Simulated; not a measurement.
The numbers below are computed, except where a source is named.
The cobalt ion Co4+, 23 electrons, occupied as [Ne] 3s1.5 3p6 3d5.5 (fractional occupations, a model configuration). Level of theory: Dirac Kohn-Sham, LDA (Slater exchange, Perdew-Wang correlation), spin-unpolarised, spherical densities, finite nucleus; open shells fill j = l - 1/2 first; Fermi nuclear charge, rms radius 3.7875 fm (a radial shooting solver on a logarithmic mesh with Libxc functionals).

Normalised radial functions P(r) = r R(r) (large component), r in bohr:

| r | 2p1/2 | 3p1/2 |
|---|---|---|
| 0.002645 | 0.0060 | 0.0023 |
| 0.002982 | 0.0073 | 0.0028 |
| 0.003362 | 0.0090 | 0.0035 |
| 0.003791 | 0.0110 | 0.0043 |
| 0.00424 | 0.0134 | 0.0052 |
| 0.004781 | 0.0164 | 0.0064 |
| 0.00539 | 0.0202 | 0.0078 |
| 0.006078 | 0.0250 | 0.0097 |
| 0.006853 | 0.0308 | 0.0119 |
| 0.007665 | 0.0375 | 0.0145 |
| 0.008642 | 0.0462 | 0.0179 |
| 0.009744 | 0.0571 | 0.0221 |
| 0.01099 | 0.0704 | 0.0272 |
| 0.01229 | 0.0855 | 0.0331 |
| 0.01385 | 0.1052 | 0.0407 |
| 0.01562 | 0.1293 | 0.0500 |
| 0.01761 | 0.1585 | 0.0613 |
| 0.01986 | 0.1939 | 0.0749 |
| 0.02221 | 0.2333 | 0.0901 |
| 0.02504 | 0.2836 | 0.1094 |
| 0.02824 | 0.3434 | 0.1323 |
| 0.03184 | 0.4138 | 0.1592 |
| 0.03561 | 0.4901 | 0.1883 |
| 0.04015 | 0.5842 | 0.2239 |
| 0.04527 | 0.6917 | 0.2643 |
| 0.05104 | 0.8127 | 0.3093 |
| 0.05755 | 0.9467 | 0.3585 |
| 0.06437 | 1.0823 | 0.4074 |
| 0.07258 | 1.2362 | 0.4613 |
| 0.08183 | 1.3953 | 0.5148 |
| 0.09226 | 1.5540 | 0.5646 |
| 0.1032 | 1.6954 | 0.6043 |
| 0.1164 | 1.8319 | 0.6349 |
| 0.1312 | 1.9436 | 0.6479 |
| 0.1479 | 2.0207 | 0.6373 |
| 0.1668 | 2.0542 | 0.5973 |
| 0.1865 | 2.0397 | 0.5290 |
| 0.2103 | 1.9714 | 0.4194 |
| 0.2371 | 1.8484 | 0.2712 |
| 0.2674 | 1.6758 | 0.0872 |
| 0.2991 | 1.4790 | -0.1111 |
| 0.3372 | 1.2433 | -0.3417 |
| 0.3802 | 0.9987 | -0.5762 |
| 0.4286 | 0.7629 | -0.7971 |
| 0.4833 | 0.5512 | -0.9859 |
| 0.5406 | 0.3848 | -1.1181 |
| 0.6095 | 0.2451 | -1.2010 |
| 0.6872 | 0.1448 | -1.2171 |
| 0.7748 | 0.0786 | -1.1686 |
| 0.8667 | 0.0409 | -1.0731 |
| 0.9771 | 0.0184 | -0.9311 |
| 1.102 | 0.0074 | -0.7657 |
| 1.242 | 0.0026 | -0.5951 |
| 1.401 | 0.0008 | -0.4354 |
| 1.567 | 0.0002 | -0.3064 |
| 1.766 | 0.0001 | -0.1960 |
| 1.991 | 0.0000 | -0.1157 |
| 2.245 | 0.0000 | -0.0624 |
| 2.511 | 0.0000 | -0.0320 |
| 2.832 | 0.0000 | -0.0141 |
| 3.193 | 0.0000 | -0.0054 |

2p1/2: eigenvalue -843.40 eV, 0 radial nodes, <r> = 0.223 bohr, 90 % of the charge inside 0.366 bohr. 3p1/2: eigenvalue -127.12 eV, 1 radial node at r = 0.281 bohr, <r> = 0.786 bohr, 90 % of the charge inside 1.20 bohr.

Time and hardware: the run behind this needed 0.07 s on one thread (processor not recorded).
